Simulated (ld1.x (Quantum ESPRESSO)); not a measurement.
## Building the TM potential for protactinium (PBEsol, fully relativistic).

Input for ld1.x (Quantum ESPRESSO) 7.5:

```
&input
   title='Pa', zed=91., rel=2, dft='PBESOL', iswitch=3,
   config='[Rn] 5f2 6d1 7s2 7p0', rel_dist='average',
   nld=7, rlderiv=4.55, eminld=-2.0, emaxld=5.0, deld=0.02
 /
 &inputp
   pseudotype=2, tm=.true., lloc=0,
   nlcc=.false.,
   file_pseudopw='Pa.UPF', file_wfcaegen='ae.wfc', file_wfcncgen='nc.wfc', file_beta='beta', file_chi='chi'
 /
4
7P  2  1   0.00   0.00  3.80  3.80  0.0
6D  3  2   1.00   0.00  4.20  4.20  0.0
5F  4  3   2.00   0.00  1.85  1.85  0.0
7S  1  0   2.00   0.00  3.20  3.20  0.0
 &test
   configts(1)='5f2 6d1 7s2 7p0'
 /
```

Command:

```bash
ld1.x < Pa.in > Pa.out
```

Resulting log (shortened: banner, matrices, multipoles, cross overlaps and the repeated all-electron block are left out):

```
Program LD1 v.7.5
 classical turning point too close to mesh           7           0          -1
 classical turning point too close to mesh           7           1           1
 classical turning point too close to mesh           7           1          -2
 state nlj           5           3   3.5000000000000000       not converged
     --------------------------- All-electron run ----------------------------

     Pa
     dirac relativistic calculation

     atomic number is 91.00
     dft =PBESOL   lsd =0 sic =0 latt =0  beta=0.20 tr2=1.0E-14
     Exchange-correlation= PBESOL
                           (   1   4  10   8   0   0   0)
     mesh =1291 r(mesh) = 100.90107 a.u. xmin = -7.00 dx = 0.01250
     1 Ry =  13.60569312 eV, c = 137.03599908

     n l j   nl                  e(Ry)          e(Ha)          e(eV)
     Spin orbit split results
     1 0 0.5 1S 1( 2.00)     -8287.5265     -4143.7633   -112757.5423
     2 0 0.5 2S 1( 2.00)     -1541.2864      -770.6432    -20970.2693
     2 1 0.5 2P 1( 2.00)     -1485.4199      -742.7099    -20210.1671
     2 1 1.5 2P 1( 4.00)     -1218.9345      -609.4673    -16584.4492
     3 0 0.5 3S 1( 2.00)      -387.5077      -193.7539     -5272.3109
     3 1 0.5 3P 1( 2.00)      -362.1920      -181.0960     -4927.8736
     3 1 1.5 3P 1( 4.00)      -300.9737      -150.4868     -4094.9552
     4 0 0.5 4S 1( 2.00)       -97.9402       -48.9701     -1332.5447
     4 1 0.5 4P 1( 2.00)       -86.5922       -43.2961     -1178.1463
     4 1 1.5 4P 1( 4.00)       -70.7162       -35.3581      -962.1428
     3 2 1.5 3D 1( 4.00)      -260.8367      -130.4184     -3548.8642
     3 2 2.5 3D 1( 6.00)      -248.3482      -124.1741     -3378.9488
     5 0 0.5 5S 1( 2.00)       -21.5524       -10.7762      -293.2347
     5 1 0.5 5P 1( 2.00)       -17.1932        -8.5966      -233.9248
     5 1 1.5 5P 1( 4.00)       -13.4909        -6.7454      -183.5525
     4 2 1.5 4D 1( 4.00)       -52.6267       -26.3134      -716.0229
     4 2 2.5 4D 1( 6.00)       -49.6998       -24.8499      -676.1997
     6 0 0.5 6S 1( 2.00)        -3.3432        -1.6716       -45.4859
     5 2 1.5 5D 1( 4.00)        -7.1310        -3.5655       -97.0229
     5 2 2.5 5D 1( 6.00)        -6.5857        -3.2929       -89.6034
     4 3 2.5 4F 1( 6.00)       -25.9417       -12.9709      -352.9552
     4 3 3.5 4F 1( 8.00)       -25.1872       -12.5936      -342.6894
     6 1 0.5 6P 1( 2.00)        -2.0981        -1.0491       -28.5466
     6 1 1.5 6P 1( 4.00)        -1.4962        -0.7481       -20.3573
     5 3 2.5 5F 1( 0.86)        -0.1960        -0.0980        -2.6671
     5 3 3.5 5F 1( 1.14)        -0.1448        -0.0724        -1.9698
     6 2 1.5 6D 1( 0.40)        -0.1969        -0.0984        -2.6786
     6 2 2.5 6D 1( 0.60)        -0.1628        -0.0814        -2.2144
     7 0 0.5 7S 1( 2.00)        -0.3088        -0.1544        -4.2010
     7 1 0.5 7P 1( 0.00)        -0.1166        -0.0583        -1.5861
     7 1 1.5 7P 1( 0.00)        -0.0745        -0.0373        -1.0142
     Averaged results
     1 0     1S 1( 2.00)     -8287.5265     -4143.7633   -112757.5423
     2 0     2S 1( 2.00)     -1541.2864      -770.6432    -20970.2693
     2 1     2P 1( 6.00)     -1307.7630      -653.8815    -17793.0218
     3 0     3S 1( 2.00)      -387.5077      -193.7539     -5272.3109
     3 1     3P 1( 6.00)      -321.3798      -160.6899     -4372.5947
     4 0     4S 1( 2.00)       -97.9402       -48.9701     -1332.5447
     4 1     4P 1( 6.00)       -76.0082       -38.0041     -1034.1439
     3 2     3D 1(10.00)      -253.3436      -126.6718     -3446.9150
     5 0     5S 1( 2.00)       -21.5524       -10.7762      -293.2347
     5 1     5P 1( 6.00)       -14.7250        -7.3625      -200.3433
     4 2     4D 1(10.00)       -50.8705       -25.4353      -692.1290
     6 0     6S 1( 2.00)        -3.3432        -1.6716       -45.4859
     5 2     5D 1(10.00)        -6.8039        -3.4019       -92.5712
     4 3     4F 1(14.00)       -25.5106       -12.7553      -347.0890
     6 1     6P 1( 6.00)        -1.6969        -0.8484       -23.0871
     5 3     5F 1( 2.00)        -0.1667        -0.0834        -2.2687
     6 2     6D 1( 1.00)        -0.1764        -0.0882        -2.4001
     7 0     7S 1( 2.00)        -0.3088        -0.1544        -4.2010
     7 1     7P 1( 0.00)        -0.0886        -0.0443        -1.2048

     final scf error:  6.9E-15 reached in  31 iterations

     Etot =  -54590.499703 Ry,  -27295.249852 Ha, -742741.586395 eV

     Ekin =   66595.492615 Ry,   33297.746307 Ha,  906077.835890 eV
     Encl = -140669.282936 Ry,  -70334.641468 Ha,-1913903.095458 eV
     Eh   =   20407.900760 Ry,   10203.950380 Ha,  277663.635032 eV
     Exc  =    -924.610143 Ry,    -462.305071 Ha,  -12579.961858 eV

     normalization and overlap integrals

     s(1S/1S) =  1.000000  <r> =   0.0139  <r2> =    0.0003  r(max) =   0.0082
     s(2S/2S) =  1.000000  <r> =   0.0575  <r2> =    0.0040  r(max) =   0.0492
     s(2P/2P) =  1.000000  <r> =   0.0466  <r2> =    0.0028  r(max) =   0.0360
     s(2P/2P) =  1.000000  <r> =   0.0567  <r2> =    0.0039  r(max) =   0.0440
     s(3S/3S) =  1.000000  <r> =   0.1496  <r2> =    0.0258  r(max) =   0.1390
     s(3P/3P) =  1.000000  <r> =   0.1406  <r2> =    0.0232  r(max) =   0.1289
     s(3P/3P) =  1.000000  <r> =   0.1588  <r2> =    0.0293  r(max) =   0.1461
     s(4S/4S) =  1.000000  <r> =   0.3257  <r2> =    0.1199  r(max) =   0.3093
     s(4P/4P) =  1.000000  <r> =   0.3243  <r2> =    0.1198  r(max) =   0.3055
     s(4P/4P) =  1.000000  <r> =   0.3606  <r2> =    0.1478  r(max) =   0.3419
     s(3D/3D) =  1.000000  <r> =   0.1370  <r2> =    0.0220  r(max) =   0.1138
     s(3D/3D) =  1.000000  <r> =   0.1424  <r2> =    0.0237  r(max) =   0.1181
     s(5S/5S) =  1.000000  <r> =   0.6825  <r2> =    0.5209  r(max) =   0.6467
     s(5P/5P) =  1.000000  <r> =   0.7115  <r2> =    0.5686  r(max) =   0.6631
     s(5P/5P) =  1.000000  <r> =   0.7910  <r2> =    0.7024  r(max) =   0.7420
     s(4D/4D) =  1.000000  <r> =   0.3580  <r2> =    0.1477  r(max) =   0.3293
     s(4D/4D) =  1.000000  <r> =   0.3689  <r2> =    0.1567  r(max) =   0.3376
     s(6S/6S) =  1.000000  <r> =   1.5116  <r2> =    2.5527  r(max) =   1.3863
     s(5D/5D) =  1.000000  <r> =   0.8916  <r2> =    0.9033  r(max) =   0.7998
     s(5D/5D) =  1.000000  <r> =   0.9201  <r2> =    0.9622  r(max) =   0.8304
     s(4F/4F) =  1.000000  <r> =   0.3597  <r2> =    0.1519  r(max) =   0.2906
     s(4F/4F) =  1.000000  <r> =   0.3652  <r2> =    0.1564  r(max) =   0.2942
     s(6P/6P) =  1.000000  <r> =   1.6961  <r2> =    3.2357  r(max) =   1.5131
     s(6P/6P) =  1.000000  <r> =   1.9369  <r2> =    4.2291  r(max) =   1.7145
     s(5F/5F) =  1.000000  <r> =   1.5909  <r2> =    3.2569  r(max) =   1.1070
     s(5F/5F) =  1.000000  <r> =   1.6587  <r2> =    3.5945  r(max) =   1.1209
     s(6D/6D) =  1.000000  <r> =   3.2107  <r2> =   12.3047  r(max) =   2.4028
     s(6D/6D) =  1.000000  <r> =   3.4231  <r2> =   14.0432  r(max) =   2.5260
     s(7S/7S) =  1.000000  <r> =   4.1187  <r2> =   19.1474  r(max) =   3.5400
     s(7P/7P) =  1.000000  <r> =   5.4171  <r2> =   33.6421  r(max) =   4.4890
     s(7P/7P) =  1.000000  <r> =   6.3481  <r2> =   46.3883  r(max) =   5.1507

     ------------------------ End of All-electron run ------------------------

     --------------------- Generating NC pseudopotential ---------------------

      Generating local pot.: lloc=0, matching radius rcloc =   3.2000

     Fully relativistic calculation: |psi|^2

     Wfc 7P LC norm =  0.99998073 SC norm =  0.00001919 missing  0.00000008

     Wfc 7P LC norm =  0.99998587 SC norm =  0.00001254 missing  0.00000159

     Wfc 6D LC norm =  0.99993880 SC norm =  0.00006118 missing  0.00000002

     Wfc 6D LC norm =  0.99994640 SC norm =  0.00005250 missing  0.00000110

     Wfc 5F LC norm =  0.99974018 SC norm =  0.00025982 missing  0.00000000

     Wfc 5F LC norm =  0.99975491 SC norm =  0.00024497 missing  0.00000013

      Wfc   7P  rcut= 3.816  Using Troullier-Martins method

      Wfc   7P  rcut= 3.816  Using Troullier-Martins method

      Wfc   6D  rcut= 4.217  Using Troullier-Martins method

      Wfc   6D  rcut= 4.217  Using Troullier-Martins method

      Wfc   5F  rcut= 1.848  Using Troullier-Martins method

      Wfc   5F  rcut= 1.848  Using Troullier-Martins method

     ------------------- End of pseudopotential generation -------------------

 classical turning point too close to mesh           7           0          -1
 classical turning point too close to mesh           7           1           1
 classical turning point too close to mesh           7           1          -2
 state nlj           5           3   3.5000000000000000       not converged
     Computing logarithmic derivative in   4.57410
     Message from routine run_pseudo:
     Warning: convergence not achieved
     Computing logarithmic derivative in   4.57410
     Computing the partial wave expansion
       no projector for channel:   0
     R is outside the sphere for l=    1 j= 0.50
     R is outside the sphere for l=    1 j= 1.50
     R is outside the sphere for l=    2 j= 1.50
     R is outside the sphere for l=    2 j= 2.50
     R is outside the sphere for l=    3 j= 2.50
     R is outside the sphere for l=    3 j= 3.50

     ---------------------- Testing the pseudopotential ----------------------

     Pa
     dirac relativistic calculation

     atomic number is 91.00   valence charge is  5.00
     dft =PBESOL   lsd =0 sic =0 latt =0  beta=0.20 tr2=1.0E-14
     mesh =1291 r(mesh) = 100.90107 xmin = -7.00 dx = 0.01250

     n l  j  nl             e AE (Ry)       e PS (Ry)    De AE-PS (Ry)
     4 3 2.5 5F   1( 0.86)       -0.19603       -0.19601       -0.00002
     4 3 3.5 5F   1( 1.14)       -0.14478       -0.14479        0.00001
     3 2 1.5 6D   1( 0.40)       -0.19687       -0.19687       -0.00000
     3 2 2.5 6D   1( 0.60)       -0.16276       -0.16276        0.00000
     1 0 0.5 7S   1( 2.00)       -0.30877       -0.30877        0.00000
     2 1 0.5 7P   1( 0.00)       -0.11657       -0.11657       -0.00000
     2 1 1.5 7P   1( 0.00)       -0.07454       -0.07454       -0.00000

     eps = 5.6E-10  iter =201

     Etot =  -54590.499703 Ry,  -27295.249852 Ha, -742741.586395 eV
     Etotps =    -8.276237 Ry,      -4.138119 Ha,    -112.603946 eV

     Ekin =      19.951406 Ry,       9.975703 Ha,     271.452711 eV
     Encl =     -13.046335 Ry,      -6.523167 Ha,    -177.504428 eV
     Ehrt =       7.823113 Ry,       3.911556 Ha,     106.438870 eV
     Ecxc =      -2.250016 Ry,      -1.125008 Ha,     -30.613023 eV
     Epseu=     -20.754406 Ry,     -10.377203 Ha,    -282.378075 eV

     ---------------------- End of pseudopotential test ----------------------
```

Generation and configuration tests took about 5.3 s on one core of a shared server CPU.

Transferability test of the new file with ld1.x, input:

```
&input
   title='Pa', zed=91., rel=2, dft='PBESOL', iswitch=2,
   config='[Rn] 5f2 6d1 7s2 7p0', rel_dist='average'
 /
 &test
   file_pseudo='Pa.UPF', nconf=8,
   configts(1)='5f2 6d1 7s2 7p0',
   configts(2)='5f2 6d1 7s1 7p0',
   configts(3)='5f2 6d1 7s0 7p0',
   configts(4)='5f2 6d0 7s0 7p0',
   configts(5)='5f1 6d2 7s2 7p0',
   configts(6)='5f2 6d2 7s1 7p0',
   configts(7)='5f2 6d1 7s0 7p2',
   configts(8)='5f2 6d0 7s2 7p0'
 /
```

```bash
ld1.x < Pa.test.in > Pa.test.out
```

Pseudopotential blocks of its output, shortened (energy terms left out; the distinct warnings before each block abridged to one line each):

```
     Warning: convergence not achieved
     ---------------------- Testing the pseudopotential ----------------------

     n l  j  nl             e AE (Ry)       e PS (Ry)    De AE-PS (Ry)
     4 3 2.5 5F   1( 0.86)       -0.19603       -0.19601       -0.00002
     4 3 3.5 5F   1( 1.14)       -0.14478       -0.14479        0.00001
     3 2 1.5 6D   1( 0.40)       -0.19687       -0.19687       -0.00000
     3 2 2.5 6D   1( 0.60)       -0.16276       -0.16276        0.00000
     1 0 0.5 7S   1( 2.00)       -0.30877       -0.30877        0.00000
     2 1 0.5 7P   1( 0.00)       -0.11657       -0.11657       -0.00000
     2 1 1.5 7P   1( 0.00)       -0.07454       -0.07454       -0.00000

     eps = 9.2E-10  iter =201

     Etot =  -54590.499703 Ry,  -27295.249852 Ha, -742741.586395 eV
     Etotps =    -8.276237 Ry,      -4.138119 Ha,    -112.603946 eV

     ---------------------- End of pseudopotential test ----------------------

          Warning: convergence not achieved
     ---------------------- Testing the pseudopotential ----------------------

     n l  j  nl             e AE (Ry)       e PS (Ry)    De AE-PS (Ry)
     4 3 2.5 5F   1( 0.86)       -0.63069       -0.63120        0.00051
     4 3 3.5 5F   1( 1.14)       -0.57862       -0.57922        0.00060
     3 2 1.5 6D   1( 0.40)       -0.60099       -0.60105        0.00006
     3 2 2.5 6D   1( 0.60)       -0.56028       -0.56032        0.00003
     1 0 0.5 7S   1( 1.00)       -0.67316       -0.67414        0.00098
     2 1 0.5 7P   1( 0.00)       -0.43805       -0.43929        0.00124
     2 1 1.5 7P   1( 0.00)       -0.37047       -0.37212        0.00165

     eps = 3.5E-10  iter =201

     Etot =  -54590.011998 Ry,  -27295.005999 Ha, -742734.950830 eV
     Etotps =    -7.787946 Ry,      -3.893973 Ha,    -105.960397 eV
     dEtot_ae =       0.487705 Ry
     dEtot_ps =       0.488292 Ry,   Delta E=      -0.000587 Ry

     ---------------------- End of pseudopotential test ----------------------

          ---------------------- Testing the pseudopotential ----------------------

     n l  j  nl             e AE (Ry)       e PS (Ry)    De AE-PS (Ry)
     4 3 2.5 5F   1( 0.86)       -1.12943       -1.13318        0.00375
     4 3 3.5 5F   1( 1.14)       -1.07623       -1.07990        0.00366
     3 2 1.5 6D   1( 0.40)       -1.05444       -1.04706       -0.00738  !
     3 2 2.5 6D   1( 0.60)       -1.00658       -0.99810       -0.00848  !
     1 0 0.5 7S   1( 0.00)       -1.06769       -1.05485       -0.01284  !
     2 1 0.5 7P   1( 0.00)       -0.79186       -0.78083       -0.01103  !
     2 1 1.5 7P   1( 0.00)       -0.70039       -0.69608       -0.00432

     eps = 4.7E-15  iter = 11

     Etot =  -54589.143776 Ry,  -27294.571888 Ha, -742723.138062 eV
     Etotps =    -6.922525 Ry,      -3.461262 Ha,     -94.185750 eV
     dEtot_ae =       1.355927 Ry
     dEtot_ps =       1.353712 Ry,   Delta E=       0.002215 Ry

     ---------------------- End of pseudopotential test ----------------------

          Warning: n=3, l=2 expected 0 nodes, found 1
     ---------------------- Testing the pseudopotential ----------------------

     n l  j  nl             e AE (Ry)       e PS (Ry)    De AE-PS (Ry)
     4 3 2.5 5F   1( 0.86)       -1.80393       -1.82667        0.02274  !
     4 3 3.5 5F   1( 1.14)       -1.74852       -1.76861        0.02009  !
     3 2 1.5 6D   1( 0.00)       -1.63800       -1.57914       -0.05886  !
     3 2 2.5 6D   1( 0.00)       -1.58026       -1.51961       -0.06065  !
     1 0 0.5 7S   1( 0.00)       -1.56111       -1.50274       -0.05837  !
     2 1 0.5 7P   1( 0.00)       -1.23555       -1.18524       -0.05032  !
     2 1 1.5 7P   1( 0.00)       -1.11157       -1.09071       -0.02086  !

     eps = 1.5E-15  iter =  7

     Etot =  -54587.834093 Ry,  -27293.917047 Ha, -742705.318923 eV
     Etotps =    -5.641101 Ry,      -2.820551 Ha,     -76.751093 eV
     dEtot_ae =       2.665610 Ry
     dEtot_ps =       2.635136 Ry,   Delta E=       0.030474 Ry

     ---------------------- End of pseudopotential test ----------------------

          Warning: convergence not achieved
     ---------------------- Testing the pseudopotential ----------------------

     n l  j  nl             e AE (Ry)       e PS (Ry)    De AE-PS (Ry)
     4 3 2.5 5F   1( 0.43)       -0.40159       -0.41534        0.01375  !
     4 3 3.5 5F   1( 0.57)       -0.34401       -0.35813        0.01412  !
     3 2 1.5 6D   1( 0.80)       -0.25568       -0.27212        0.01645  !
     3 2 2.5 6D   1( 1.20)       -0.21418       -0.22870        0.01451  !
     1 0 0.5 7S   1( 2.00)       -0.33412       -0.33206       -0.00206
     2 1 0.5 7P   1( 0.00)       -0.12601       -0.11970       -0.00631  !
     2 1 1.5 7P   1( 0.00)       -0.07861       -0.07372       -0.00488

     eps = 3.0E-11  iter =201

     Etot =  -54590.437922 Ry,  -27295.218961 Ha, -742740.745819 eV
     Etotps =    -8.211033 Ry,      -4.105517 Ha,    -111.716802 eV
     dEtot_ae =       0.061781 Ry
     dEtot_ps =       0.065204 Ry,   Delta E=      -0.003423 Ry

     ---------------------- End of pseudopotential test ----------------------

          Warning: convergence not achieved
     ---------------------- Testing the pseudopotential ----------------------

     n l  j  nl             e AE (Ry)       e PS (Ry)    De AE-PS (Ry)
     4 3 2.5 5F   1( 0.86)       -0.14006       -0.12591       -0.01416  !
     4 3 3.5 5F   1( 1.14)       -0.08959       -0.07651       -0.01309  !
     3 2 1.5 6D   1( 0.80)       -0.16270       -0.16436        0.00165
     3 2 2.5 6D   1( 1.20)       -0.13123       -0.13257        0.00134
     1 0 0.5 7S   1( 1.00)       -0.28556       -0.28581        0.00025
     2 1 0.5 7P   1( 0.00)       -0.10350       -0.10372        0.00023
     2 1 1.5 7P   1( 0.00)       -0.06655       -0.06666        0.00011

     eps = 1.5E-09  iter =201

     Etot =  -54590.362405 Ry,  -27295.181202 Ha, -742739.718354 eV
     Etotps =    -8.139612 Ry,      -4.069806 Ha,    -110.745069 eV
     dEtot_ae =       0.137298 Ry
     dEtot_ps =       0.136625 Ry,   Delta E=       0.000674 Ry

     ---------------------- End of pseudopotential test ----------------------

          ---------------------- Testing the pseudopotential ----------------------

     n l  j  nl             e AE (Ry)       e PS (Ry)    De AE-PS (Ry)
     4 3 2.5 5F   1( 0.86)       -0.37560       -0.38368        0.00808  !
     4 3 3.5 5F   1( 1.14)       -0.32327       -0.33105        0.00778  !
     3 2 1.5 6D   1( 0.40)       -0.33769       -0.33461       -0.00308
     3 2 2.5 6D   1( 0.60)       -0.29772       -0.29446       -0.00325
     1 0 0.5 7S   1( 0.00)       -0.41502       -0.41265       -0.00238
     2 1 0.5 7P   1( 0.67)       -0.20630       -0.20506       -0.00125
     2 1 1.5 7P   1( 1.33)       -0.15640       -0.15586       -0.00055

     eps = 4.4E-15  iter = 14

     Etot =  -54590.037170 Ry,  -27295.018585 Ha, -742735.293306 eV
     Etotps =    -7.814571 Ry,      -3.907286 Ha,    -106.322661 eV
     dEtot_ae =       0.462533 Ry
     dEtot_ps =       0.461666 Ry,   Delta E=       0.000868 Ry

     ---------------------- End of pseudopotential test ----------------------

          Warning: convergence not achieved
     ---------------------- Testing the pseudopotential ----------------------

     n l  j  nl             e AE (Ry)       e PS (Ry)    De AE-PS (Ry)
     4 3 2.5 5F   1( 0.86)       -0.72216       -0.73747        0.01531  !
     4 3 3.5 5F   1( 1.14)       -0.66920       -0.68327        0.01406  !
     3 2 1.5 6D   1( 0.00)       -0.66272       -0.65413       -0.00859  !
     3 2 2.5 6D   1( 0.00)       -0.61934       -0.61151       -0.00783  !
     1 0 0.5 7S   1( 2.00)       -0.71895       -0.71703       -0.00192
     2 1 0.5 7P   1( 0.00)       -0.47375       -0.47316       -0.00059
     2 1 1.5 7P   1( 0.00)       -0.39993       -0.40125        0.00132

     eps = 1.6E-09  iter =201

     Etot =  -54590.101601 Ry,  -27295.050800 Ha, -742736.169931 eV
     Etotps =    -7.880986 Ry,      -3.940493 Ha,    -107.226279 eV
     dEtot_ae =       0.398103 Ry
     dEtot_ps =       0.395251 Ry,   Delta E=       0.002852 Ry

     ---------------------- End of pseudopotential test ----------------------
```
